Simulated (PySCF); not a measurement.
Numbering as in the mapped SMILES `[CH3:1][CH2:2][P:3]1[CH2:4][CH2:5][C:6](=[O:7])[CH2:8][CH2:9]1` (H(Xn): hydrogen on atom n).

Theory: NMR shieldings at PBE0/pcSseg-1/GIAO, geometry: GFN2-xTB, in PySCF 2.14.0 with density-fitted response routines (in vacuum, fast rotation and ring inversion assumed for equivalent nuclei, relativity neglected, one computed conformer).

Chemical shifts δ = σref − σ; ¹³C (σref 186.93), ¹H (σref 31.72) against TMS; H3PO4 for ³¹P (σref 318.38); ¹⁷O (σref 336.08) vs H2O, all at this level.

| atoms | nucleus | count | Hirshfeld charge | δ (ppm) |
| --- | --- | --- | --- | --- |
| C1 | ¹³C | 1 | -0.12 | ? |
| P3 | ³¹P | 1 | 0.15 | ? |
| C4/C9 | ¹³C | 2 | -0.11 | 34.5 |
| C2 | ¹³C | 1 | -0.11 | 30.6 |
| C6 | ¹³C | 1 | 0.17 | 214.7 |
| H(C2) | ¹H | 2 | 0.04 | 1.44 |
| H(C5)/H(C8) | ¹H | 4 | 0.05 | 2.52 |
| O7 | ¹⁷O | 1 | -0.24 | 684.4 |
| H(C4)/H(C9) | ¹H | 4 | 0.04 | ? |
| C5/C8 | ¹³C | 2 | -0.08 | 43.0 |
| H(C1) | ¹H | 3 | 0.04 | 1.20 |

Fill in the missing shifts.

Answers


- C1: 12.6 ppm, methyl carbon; saturated and bonded to C and H only
- H(C4)/H(C9): 1.80 ppm, hydrogen on an sp3 CH2 bonded to P
- P3: -62.3 ppm, phosphorus bonded to 3 C, in a 6-membered ring

Shifts are as computed. Against solution values, carbons near 30 ppm lie about +3 ppm off and those near 130 ppm about +5 ppm. Of 1211 compounds with measured shifts, 218 miss one by over three times the rms of a fit or turn the order of signals round; such compounds aren't used in these exercises. Unscaled 17O shifts of doubly bonded oxygen tend to come out too high, by tens of ppm or more. Experimental scales use liquid or dissolved standards, which lie at an offset from isolated H2O (liquid H2O: subtract about 36 ppm) and H3PO4.

Cost: the PBE0/pcSseg-1 NMR shielding run behind this (22 atoms in its input) took 2.3 min of wall time on one thread (processor not recorded).
